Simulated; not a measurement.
Results at the PBE0-D4/def2-TZVP geometry: LUMO energy (B3LYP/def2-TZVPP) 0.30 eV; HOMO energy (B3LYP/def2-TZVPP) -8.86 eV; HOMO energy (PBE/def2-TZVPP) -7.53 eV.

Each molecule was computed in one conformer, which needn't be the lowest.

**Question.** Which molecule gave them?
A. `O[SiH](I)CF`
B. `B1NCO1`
C. `C[SiH2]C(O)(F)F`
D. `C=N[SiH2]NC`

**Answer.** C. The others give `B1NCO1`: 0.54, -7.47, -6.29; `O[SiH](I)CF`: -0.55, -7.59, -6.64; `C=N[SiH2]NC`: -1.04, -6.58, -5.43.

B3LYP here is the variant with VWN-RPA as its local correlation; programs differ in this.

Wall time of a run on species here: PBE0-D4/def2-TZVP vibrational analysis, 62 s. It ran on 2 threads of Arm Neoverse V2. Shared host; development build.
